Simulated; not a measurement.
Ce2+, configuration [Kr] 4d10 4f2 5s2 5p4 6p2 (not the ground configuration).

All-electron calculation, scalar-relativistic Kohn-Sham, r2SCAN, spin-polarised, spherical densities, finite nucleus; open shells are filled with parallel spins first (spin-orbit coupling, left out, can overturn this in heavy ions); meta-GGA in the generalised Kohn-Sham scheme; Fermi nuclear charge, rms radius 4.8771 fm. Program: a radial shooting solver on a logarithmic mesh with Libxc functionals.

Energy parts (Ry):
total: -17717.3148
kinetic: 18778.1674
electron-nucleus: -42841.5060
Hartree: 6764.6763
exchange-correlation: -418.6524

Orbitals (lengths in bohr, moments of r in powers of bohr; <r^-3> diverges for s and p1/2):
1s up: occ. 1; eigenvalue (Ry) -2965.875
1s down: occ. 1; eigenvalue (Ry) -2965.857
2s up: occ. 1; eigenvalue (Ry) -477.4211
2s down: occ. 1; eigenvalue (Ry) -477.4192
2p up: occ. 3; eigenvalue (Ry) -427.4991; <r^-3> 7975
2p down: occ. 3; eigenvalue (Ry) -427.4883; <r^-3> 7975
3s up: occ. 1; eigenvalue (Ry) -104.3239
3s down: occ. 1; eigenvalue (Ry) -104.2724
3p up: occ. 3; eigenvalue (Ry) -88.35383; <r^-3> 1603
3p down: occ. 3; eigenvalue (Ry) -88.29867; <r^-3> 1604
3d up: occ. 5; eigenvalue (Ry) -65.68718; <r^-3> 218.7
3d down: occ. 5; eigenvalue (Ry) -65.64012; <r^-3> 218.9
4s up: occ. 1; eigenvalue (Ry) -22.42742
4s down: occ. 1; eigenvalue (Ry) -22.26718
4p up: occ. 3; eigenvalue (Ry) -17.20003; <r^-3> 338.9
4p down: occ. 3; eigenvalue (Ry) -17.03729; <r^-3> 338.7
4d up: occ. 5; eigenvalue (Ry) -9.65895; <r^-3> 37.94
4d down: occ. 5; eigenvalue (Ry) -9.48184; <r^-3> 38.10
5s up: occ. 1; eigenvalue (Ry) -4.62781
5s down: occ. 1; eigenvalue (Ry) -4.33032
5p up: occ. 3; eigenvalue (Ry) -3.27539; <r^-3> 53.47
5p down: occ. 1; eigenvalue (Ry) -3.00372; <r^-3> 51.18
4f up: occ. 2; eigenvalue (Ry) -1.81667; <r^-3> 4.087
4f down: occ. 0; eigenvalue (Ry) -1.58738; <r^-3> 4.221
6p up: occ. 2; eigenvalue (Ry) -1.00286; <r^-3> 8.851

The highest occupied level is 6p up at -13.645 eV. The configuration is held as typed, so some empty levels lie below it. The electron density at the nucleus is 3.975e+05 e/bohr^3 (large components only). Summed over all electrons, <r^2> = 69.41 bohr^2, which gives a Langevin (diamagnetic) susceptibility term of -55 x 10^-6 cm^3/mol. The density falls to 0.001 e/bohr^3 at r = 5.25 bohr.

Run time: the run behind this needed 0.24 s of wall time on one thread (processor not recorded).
